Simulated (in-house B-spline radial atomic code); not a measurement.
Binding energies in Pa³⁸⁺

NIST's tabulated ground configuration is [Kr] 4d10 4f7; each binding energy is the energy of the ion with one electron taken from that subshell, relaxed, less that of the parent. Method: Dirac-Hartree-Fock, average of configuration, Fermi nucleus of rms radius 5.69952 fm. Calculated with an all-electron radial atomic-structure program (B-spline basis). Energies include first-order Breit, QED and recoil terms.

```csv
subshell,X-ray name,binding energy (eV),-ε (eV),relaxation (eV)
1s,K,114072,114860.6,80.1
2p3/2,L3,18197.9,18294.0,39.3
3s,M1,6810.7,6847.5,15.2
3p1/2,M2,6452.4,6489.7,16.5
3p3/2,M3,5614,5639.7,14.0
3d3/2,M4,5051.9,5077.3,17.0
3d5/2,M5,4883,4905.0,16.1
4s,N1,2715.6,2724.7,3.0
4p1/2,N2,2553.1,2562.0,3.2
4p3/2,N3,2312.5,2318.1,2.5
4d3/2,N4,2052.7,2057.5,2.8
4d5/2,N5,2006.2,2010.1,2.5
4f,"N6,7",1683.5,1686.9,3.1
```

Relaxation = -ε minus the binding energy without Breit, QED and recoil terms.

Emission lines follow as differences of binding energies, with λ = 12398.42 eV·Å / E:

| line | holes | energy (eV) | wavelength (Å) |
| --- | --- | --- | --- |
| K-L3 | 1s → 2p3/2 | 95874.2 | 0.12932 |
| K-M3 | 1s → 3p3/2 | 108458.1 | 0.11432 |
| L3-M5 | 2p3/2 → 3d5/2 | 13314.9 | 0.93117 |
| L3-M1 | 2p3/2 → 3s | 11387.2 | 1.0888 |

**Question.** What screening constant σ does Moseley's law, E = (3/4)·13.6057 eV·(Z - σ)², need for K-L3?

**Answer.** σ = -5.93.

Moseley's non-relativistic formula needs a falling, then negative, screening constant for heavy elements, because relativity binds the 1s electron more strongly than the formula allows.

**Question.** What does it cost to remove both a 3d3/2 and a 4s electron?

**Answer.** 7851 eV, which is 83.56 eV more than the two single binding energies together.

**Question.** What does it cost to remove both a 3p1/2 and a 4d5/2 electron?

**Answer.** 8538.2 eV, which is 79.51 eV more than the two single binding energies together.

Cost: 21 timed runs behind this took 0.69 to 0.98 s of wall time each (median 0.74 s), on one thread (processor not recorded).
